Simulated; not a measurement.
Telling isomers of C2H3MgSi apart by their spectra

These gas-phase data were calculated for one isomer of C2H3MgSi at B3LYP-D3(BJ)/def2-SVP (harmonic, unscaled wavenumbers; equilibrium rotational constants with average atomic masses):

```
rotational constants            : 85.42, 1.334, 1.334 GHz
all wavenumbers above 1500 cm⁻¹ : 2224, 2219, 2219, 2158
```

Candidates:

(1) `C#C[SiH2][Mg]`, a doublet
(2) `[Mg][C]#C[SiH3]`, a doublet
(3) `C[C]1=[Si][Mg]1`, a doublet

Question: Assign the data to one candidate and say why.

Answer: Candidate (2). No mode falls between 3300 and 3560 cm⁻¹, where the ≡C–H stretch of (1) would stand. The band at 2224 cm⁻¹ lies where the Si–H stretch is expected; (3) has no mode between 2000 and 2380 cm⁻¹.

The same quantities for all candidates:

```
     rotational constants (GHz)  wavenumbers above 1500 cm⁻¹  E above the lowest, B3LYP-D3(BJ)/def2-SVP (kcal/mol)
(1)         7.991, 2.399, 1.886       3456, 2173, 2165, 2120                                                   7.4
(2)         85.42, 1.334, 1.334       2224, 2219, 2219, 2158                                                   0.0
(3)         5.064, 4.742, 2.488             3070, 3033, 2958                                                   4.2
```

Harmonic stretches to hydrogen usually lie a few per cent above observed fundamentals. Open shells are spin-unrestricted. Programs: an electronic-structure code.

Run times: 6 timed runs behind this (inputs of 7 atoms) took 33 s to 2.1 min of wall time each (median 1.9 min), on one thread of Arm Neoverse V1. Launch command: `dft run input.yaml --threads 1 --pin off --max-ram 2610MiB --events-out events.jsonl --progress --plain --runs-dir runs`. The hosts were shared with other jobs. The program was a development build.
